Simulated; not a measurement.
Fm III, 98 electrons, occupied as [Rn] 5f12.

Calculated with a radial shooting solver on a logarithmic mesh with Libxc functionals: Dirac Kohn-Sham, PBE, spin-unpolarised, spherical densities, point nucleus; open shells fill j = l - 1/2 first.

Energy parts (eV):
| part | energy |
|---|---|
| total | -950290.71 |
| kinetic | 1232609.58 |
| electron-nucleus | -2516239.69 |
| Hartree | 348613.73 |
| exchange-correlation | -15274.34 |

Orbitals (lengths in bohr, moments of r in powers of bohr):
orbital  occ.  eigenvalue (eV)       <r^4>      <r>
1s1/2       2        -142581.7   1.230e-07  0.01196
2s1/2       2        -27519.58  0.00001595  0.04936
2p1/2       2        -26587.66   8.893e-06  0.03949
2p3/2       4        -20731.23  0.00001968  0.05089
3s1/2       2        -7134.130   0.0005674   0.1292
3p1/2       2        -6714.037   0.0004744   0.1208
3p3/2       4        -5335.019   0.0008439   0.1412
3d3/2       4        -4699.591   0.0005222   0.1211
3d5/2       6        -4435.209   0.0006115   0.1270
4s1/2       2        -1911.609     0.01106   0.2788
4p1/2       2        -1718.464     0.01105   0.2759
4p3/2       4        -1344.108     0.01838   0.3148
4d3/2       4        -1046.416     0.01837   0.3084
4d5/2       6        -980.1043     0.02099   0.3195
4f5/2       6        -587.8224     0.01954   0.3022
4f7/2       8        -569.4067     0.02082   0.3075
5s1/2       2        -449.1842      0.1805   0.5668
5p1/2       2        -369.8788      0.2091   0.5843
5p3/2       4        -273.0286      0.3534   0.6660
5d3/2       4        -158.8183      0.5463   0.7284
5d5/2       6        -144.5416      0.6377   0.7564
6s1/2       2         -74.3902       4.483    1.254
6p1/2       2         -51.0148       7.324    1.400
6p3/2       4         -36.2923       15.37    1.677
5f5/2       6         -20.4725       4.892    1.093
5f7/2       6         -18.5102       5.983    1.136

The highest occupied level is 5f7/2 at -18.510 eV. The density falls to 0.001 e/bohr^3 at r = 3.53 bohr. For comparison, the ionisation energy in NIST's Atomic Spectra Database is 23.2 eV (semi-empirical). In exact Kohn-Sham theory the highest level is minus the ionisation energy, but local and semilocal functionals leave it too shallow, through self-interaction and a potential that decays too fast; potentials with the right tail come closer.

Beside tabulated values, note that spin-unpolarised runs miss the spin-polarisation part of the exchange energy of open shells.

Time and hardware: the calculation behind this needed 0.2 s on one thread (processor not recorded).
